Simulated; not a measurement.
Geometry optimisation, DFT PBE-D3(BJ), scalar-relativistic, plane waves, PAW.

input.yaml

```yaml
crystal:
  lattice:
    - [7.398, 0.0, 0.0]
    - [-3.699, 6.406856, 0.0]
    - [0.0, 0.0, 11.0]
  atoms:
    - { symbol: C, position: [0.0, 0.0, 0.09090909] }
    - { symbol: C, position: [0.22222222, 0.11111111, 0.09090909] }
    - { symbol: C, position: [0.0, 0.33333333, 0.09090909] }
    - { symbol: C, position: [0.22222222, 0.44444444, 0.09090909] }
    - { symbol: C, position: [0.0, 0.66666666, 0.09090909] }
    - { symbol: C, position: [0.22222222, 0.77777777, 0.09090909] }
    - { symbol: C, position: [0.33333333, 0.0, 0.09090909] }
    - { symbol: C, position: [0.55555556, 0.11111111, 0.09090909] }
    - { symbol: C, position: [0.33333333, 0.33333333, 0.09090909] }
    - { symbol: C, position: [0.55555555, 0.44444444, 0.09090909] }
    - { symbol: C, position: [0.33333333, 0.66666666, 0.09090909] }
    - { symbol: C, position: [0.55555555, 0.77777777, 0.09090909] }
    - { symbol: C, position: [0.66666667, 0.0, 0.09090909] }
    - { symbol: C, position: [0.88888889, 0.11111111, 0.09090909] }
    - { symbol: C, position: [0.66666667, 0.33333333, 0.09090909] }
    - { symbol: C, position: [0.88888889, 0.44444444, 0.09090909] }
    - { symbol: C, position: [0.66666666, 0.66666666, 0.09090909] }
    - { symbol: C, position: [0.88888889, 0.77777777, 0.09090909] }
    - { symbol: S, position: [0.94444444, 0.88888888, 0.24545455] }
    - { symbol: H, position: [1.37037036, 1.18518517, 0.14181818] }
    - { symbol: H, position: [1.12590661, 0.89420936, 0.28181818] }
basis:
  ecutwfc: 420.0
kpoints:
  mp_grid: { grid: [2, 2, 1] }
hamiltonian:
  xc: pbe
  dispersion: d3bj
scf:
  occupations: { method: gaussian, width: 0.05 }
  lower_state_search: "off"
relax:
  f_tol: 0.03
  max_steps: 60
  adjacent_minimum: "off"
```

Run as:

```bash
$ dft run input.yaml --threads 1 --pin off --max-ram 3072MiB --backend cpu --events-out ev --progress --plain --runs-dir out
```

Problem. Where does it end, and by what steps?

Solution. The run converged. The force dipped under the threshold on the way, but the program's further checks kept it going. Limits of this set-up: coarse k mesh, slab without dipole correction. After 13 steps the energy has fallen by 6.442 eV; H20 moved furthest, 0.99 Å. The start is strongly strained (largest force component 8 eV/Å), so its close contacts needn't be bonds. Parted: C18–S19.

| step | energy less start (eV) | largest force component (eV/Å) | accepted |
| --- | --- | --- | --- |
| 0 | 0.0000 | 8.153 | yes |
| 1 | -2.1208 | 4.970 | yes |
| 2 | -3.5897 | 2.865 | yes |
| 3 | -4.7639 | 2.467 | yes |
| 4 | -5.7964 | 1.316 | yes |
| 5 | -6.2339 | 0.909 | yes |
| 6 | -6.3449 | 0.847 | yes |
| 7 | -6.3911 | 0.788 | yes |
| 8 | -6.4184 | 0.631 | yes |
| 9 | -6.2824 | 1.302 | no |
| 10 | -6.4400 | 0.060 | yes |
| 11 | -6.4250 | 0.442 | no |
| 12 | -6.4417 | 0.018 | yes |
| 13 | -6.4421 | 0.017 | yes |

```xyz
21
Lattice="7.3980 0.0000 0.0000 -3.6990 6.4069 0.0000 0.0000 0.0000 11.0000" Properties=species:S:1:pos:R:3
C 0.035 -0.023 1.412
C 1.367 0.748 1.340
C -1.162 2.122 0.842
C 0.098 2.854 0.831
C -2.406 4.278 0.836
C -1.143 5.003 0.830
C 2.569 -0.021 0.889
C 3.786 0.708 0.798
C 1.302 2.173 0.883
C 2.541 2.862 0.791
C 0.093 4.283 0.773
C 1.313 4.987 0.803
C 5.011 0.009 0.812
C 6.226 0.735 0.934
C 3.778 2.139 0.798
C 5.000 2.845 0.773
C 2.548 4.272 0.806
C 3.786 4.962 0.937
S 3.330 6.219 3.302
H 5.324 7.320 2.409
H 4.372 5.389 3.560
```

The run took 78 s on 1 thread of AMD EPYC 7B13 (Zen 3), with other jobs on the host, peak memory 0.69 GiB.
